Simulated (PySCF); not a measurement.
# Finite-field polarisability of Te²⁺ (tellurium, charge +2)

[Kr] 4d10 5s2 5p2, high-spin 3P determinant. Calculation: PySCF 2.14, in aug-cc-pVTZ-PP with ECP28MDF; scalar relativity through the core potential. Frozen: 4s2 4p6 4d10. Energy changes in a uniform field (μhartree):

```csv
axis,F (au),HF,MP2,CCSD,CCSD(T)
x,0.0036,-100.524,-99.009,-98.895,-98.856
x,0.0072,-402.127,-396.069,-395.607,-395.453
y,0.0036,-100.346,-99.241,-99.172,-99.154
y,0.0072,-401.462,-397.045,-396.765,-396.693
```

By symmetry the remaining axis equals y.

Task: Derive α along x at CCSD(T) from the two fields.

Result: With ΔE = −αF²/2 − γF⁴/24, α = −(16 ΔE(F) − ΔE(2F))/(6F²) = 15.26 bohr³.

Task: And the mean polarisability at each level?

Result: The components xx, yy, zz at CCSD(T) are 15.26, 15.30, 15.30, the third axis being equal by symmetry to one of the two computed. Means: HF 15.49, MP2 15.30, CCSD 15.29, CCSD(T) 15.29 bohr³.
